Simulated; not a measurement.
System: C$_{4}$H$_{5}$, net charge -1, singlet state. It need not be the lowest isomer of its formula. Whether it binds its extra electron was not tested at this geometry. SMILES: CC1=[C-]C1
Geometry: optimised at B3LYP-D3(BJ)/def2-TZVP.

Parts of the frozen-core correlation energy in 6-31G* (hartree). Frozen orbitals: 4; correlated occupied orbitals by spin: 11 and 11; virtual: 55 and 55. Spin-orbit coupling is left out. Non-relativistic.

```
term                            value
-------------------------  ----------
reference (HF)             -154.21003
MP2 opposite-spin                 ___
MP2 same-spin                     ___
CCSD correlation             -0.55170
(T)                               ___
T1 diagnostic                   0.011
largest doubles amplitude       0.071
```

Question: Complete the blanks.

Answer: 
- MP2 opposite-spin, value: -0.38768
- MP2 same-spin, value: -0.12935
- (T), value: -0.02175
